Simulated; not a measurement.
The numbers below are computed, except where a source is named.
Species: Fm6+. Configuration: [Rn] 5f8.

Code: a radial shooting solver on a logarithmic mesh with Libxc functionals. Model: Dirac Kohn-Sham, PBE, spin-unpolarised, spherical densities, finite nucleus; open shells fill j = l - 1/2 first; Fermi nuclear charge, rms radius 5.89 fm (estimated from 0.836 A^(1/3) + 0.57 fm).

Energy parts (hartree):
| part | energy |
|---|---|
| total | -34873.0338 |
| kinetic | 44885.9220 |
| electron-nucleus | -91750.2176 |
| Hartree | 12548.7082 |
| exchange-correlation | -557.4464 |

Orbitals (lengths in bohr, moments of r in powers of bohr; <r^-3> diverges for s and p1/2):
1s1/2: occ. 2; eigenvalue (hartree) -5226.664; <1/r> 143.4
2s1/2: occ. 2; eigenvalue (hartree) -1011.149; <1/r> 37.02
2p1/2: occ. 2; eigenvalue (hartree) -979.5359; <1/r> 37.10
2p3/2: occ. 4; eigenvalue (hartree) -764.7059; <1/r> 25.12; <r^-3> 48050
3s1/2: occ. 2; eigenvalue (hartree) -264.2735; <1/r> 13.32
3p1/2: occ. 2; eigenvalue (hartree) -249.4598; <1/r> 13.26
3p3/2: occ. 4; eigenvalue (hartree) -198.8906; <1/r> 10.07; <r^-3> 12370
3d3/2: occ. 4; eigenvalue (hartree) -175.5339; <1/r> 9.977; <r^-3> 2220
3d5/2: occ. 6; eigenvalue (hartree) -165.8177; <1/r> 9.396; <r^-3> 1619
4s1/2: occ. 2; eigenvalue (hartree) -72.84340; <1/r> 5.717
4p1/2: occ. 2; eigenvalue (hartree) -65.92171; <1/r> 5.614
4p3/2: occ. 4; eigenvalue (hartree) -52.18925; <1/r> 4.525; <r^-3> 3420
4d3/2: occ. 4; eigenvalue (hartree) -41.24926; <1/r> 4.353; <r^-3> 586.8
4d5/2: occ. 6; eigenvalue (hartree) -38.81067; <1/r> 4.148; <r^-3> 415.1
4f5/2: occ. 6; eigenvalue (hartree) -24.40029; <1/r> 3.910; <r^-3> 107.7
4f7/2: occ. 8; eigenvalue (hartree) -23.72264; <1/r> 3.833; <r^-3> 99.59
5s1/2: occ. 2; eigenvalue (hartree) -19.20977; <1/r> 2.600
5p1/2: occ. 2; eigenvalue (hartree) -16.33867; <1/r> 2.491
5p3/2: occ. 4; eigenvalue (hartree) -12.76004; <1/r> 2.077; <r^-3> 888.2
5d3/2: occ. 4; eigenvalue (hartree) -8.53338; <1/r> 1.866; <r^-3> 132.0
5d5/2: occ. 6; eigenvalue (hartree) -7.99552; <1/r> 1.785; <r^-3> 91.87
6s1/2: occ. 2; eigenvalue (hartree) -5.10222; <1/r> 1.139
6p1/2: occ. 2; eigenvalue (hartree) -4.16746; <1/r> 1.040
6p3/2: occ. 4; eigenvalue (hartree) -3.46558; <1/r> 0.8780; <r^-3> 170.5
5f5/2: occ. 6; eigenvalue (hartree) -3.27474; <1/r> 1.358; <r^-3> 14.80
5f7/2: occ. 2; eigenvalue (hartree) -3.18526; <1/r> 1.328; <r^-3> 13.46

The highest occupied level is 5f7/2 at -86.675 eV. For comparison, the ionisation energy in NIST's Atomic Spectra Database is 93 eV (theoretical). In exact Kohn-Sham theory the highest level is minus the ionisation energy, but local and semilocal functionals leave it too shallow, through self-interaction and a potential that decays too fast; potentials with the right tail come closer. The electron density at the nucleus is 1.218e+07 e/bohr^3. The density falls to 0.001 e/bohr^3 at r = 2.95 bohr.

Beside tabulated values, note that spin-unpolarised runs miss the spin-polarisation part of the exchange energy of open shells.

Run time: the calculation behind this took 0.21 s of wall time on one thread (processor not recorded).
